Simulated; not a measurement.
A CCSD(T) single point on `C[Si]1(F)CCO1`.

```yaml
crystal:
  periodic: [false, false, false]
  atoms:
    - {symbol: C, position_ang: [-0.589218, -1.379689, 1.427940]}
    - {symbol: Si, position_ang: [0.463237, -0.186000, 0.494216]}
    - {symbol: F, position_ang: [1.959923, -0.394903, 1.013398]}
    - {symbol: C, position_ang: [0.320818, 0.107476, -1.340266]}
    - {symbol: C, position_ang: [-0.057784, 1.531152, -0.876226]}
    - {symbol: O, position_ang: [-0.011182, 1.397295, 0.569333]}
    - {symbol: H, position_ang: [-0.231305, -2.403611, 1.297004]}
    - {symbol: H, position_ang: [-1.627468, -1.326126, 1.094333]}
    - {symbol: H, position_ang: [-0.560574, -1.147076, 2.495885]}
    - {symbol: H, position_ang: [1.238483, 0.052948, -1.923879]}
    - {symbol: H, position_ang: [-0.476678, -0.415078, -1.867267]}
    - {symbol: H, position_ang: [-1.063152, 1.833443, -1.176981]}
    - {symbol: H, position_ang: [0.655399, 2.295570, -1.192691]}
basis:
  gaussian: {orbitals: def2-TZVPP}
correlation: {method: ccsd_t}
```

```sh
$ dft run in.yaml --threads 2 --pin off --events-out ev --progress --plain --max-ram 22528MiB --backend cuda --devices 0, --max-vram 18GiB
```

Output of the program, abridged:

```
Functional definition: HF
1752 factors; integrals over basis functions are off by at most 1.2e-3 eV
mean field evaluation 1: about -15809.1344 eV, gradient 4.7e1 eV
mean field evaluation 2: about -15809.4607 eV, gradient 4.8e1 eV
mean field evaluation 4: about -15814.1205 eV, gradient 4.9e0 eV
mean field evaluation 8: about -15814.2021 eV, gradient 3.4e-1 eV
mean field evaluation 16: about -15814.2026 eV, gradient 1.1e-6 eV
mean field -15814.20261962 eV, -581.1612270194 hartree, gradient 1.1e-6 eV, S^2 0.000000; 0 other end points of the search recorded, 0 dependent functions left out
10 core orbitals not correlated: weight in the atoms' cores, before any rotation towards them, 1.000 or more for the frozen orbitals, at most 0.000 for the correlated occupied ones
reference -15814.20261962 eV, -581.1612270194 hartree; 18, 18 occupied and 267, 267 virtual orbitals, 1752 factors
second order -30.26468620 eV of doubles, -0.00000000 eV of singles
cycle   1  -30.50722948 eV  change   -2.4e-1 eV  update   1.1e-1
cycle   2  -31.16573247 eV  change   -6.6e-1 eV  update   3.2e-2
cycle   3  -31.31606127 eV  change   -1.5e-1 eV  update   1.6e-2
cycle   4  -31.30328292 eV  change    1.3e-2 eV  update   3.4e-3
cycle   5  -31.30242145 eV  change    8.6e-4 eV  update   1.5e-3
cycle   6  -31.30325904 eV  change   -8.4e-4 eV  update   4.7e-4
cycle   7  -31.30301270 eV  change    2.5e-4 eV  update   1.9e-4
cycle   8  -31.30294701 eV  change    6.6e-5 eV  update   5.5e-5
cycle   9  -31.30296873 eV  change   -2.2e-5 eV  update   1.8e-5
perturbative correction -1.17488586 eV, -0.0431762590 hartree
Total energy: -15846.68047421 eV, -582.3547661613 hartree
```

Hardware: 2 threads of an AMD EPYC 7R13 on a shared host and a share of an NVIDIA H100 80 GB. Wall time 6 s, peak host memory 0.82 GiB.

MP2 recovers 93.2 % of the CCSD(T) correlation energy and the triples give 3.6 %; T1 = 0.0114.
